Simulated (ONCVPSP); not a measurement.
**Pseudopotential generation for Pt (Z = 78): ONCV, PW91, fully relativistic.**

platinum, optimised norm-conserving Vanderbilt (ONCV), made with ONCVPSP 4.0.1 (PW91, fully relativistic). Core [Xe], reference 4f14 5d9 6s1. Waves: 6s: rc 2.10 bohr, ncon 3, nbas 6, qcut 2.8 1/bohr, 2 projectors, debl 2.8 Ha; p scattering state at 0.07 Ha: rc 1.60 bohr, ncon 4, nbas 8, qcut 5.2 1/bohr, 2 projectors, debl 2.4 Ha; 5d: rc 1.45 bohr, ncon 3, nbas 7, qcut 7.4 1/bohr, 3 projectors, debl 3.1 Ha; 4f: rc 0.60 bohr, ncon 5, nbas 10, qcut 29.4 1/bohr, 2 projectors, debl 3.8 Ha. Local part: polynomial inside 0.40 bohr (lpopt 5, dvloc0 6 Ha). Core correction: none.

Open shells are filled in proportion to 2j + 1.

All-electron outer shells of the reference configuration (PW91, scalar-relativistic, ld1.x):

| shell | level (eV) | outermost node (bohr) | outermost maximum (bohr) |
| --- | --- | --- | --- |
| 4f | -70.18 | – | 0.38 |
| 5p | -56.09 | 0.53 | 0.98 |
| 5d | -6.20 | 0.57 | 1.26 |
| 6s | -5.73 | 1.14 | 2.38 |

**Question.** Is a potential produced?

**Answer.** No. ONCVPSP 4.0.1 stopped with "ERROR pspot: first pseudo wave function has node, program will stop": the optimised pseudo-wave of the first projector has a node, so the radial equation cannot be inverted for a potential. It happened in the p channel.

Run time: the ONCVPSP run behind this lasted 0.82 s of wall time on one thread (processor not recorded).
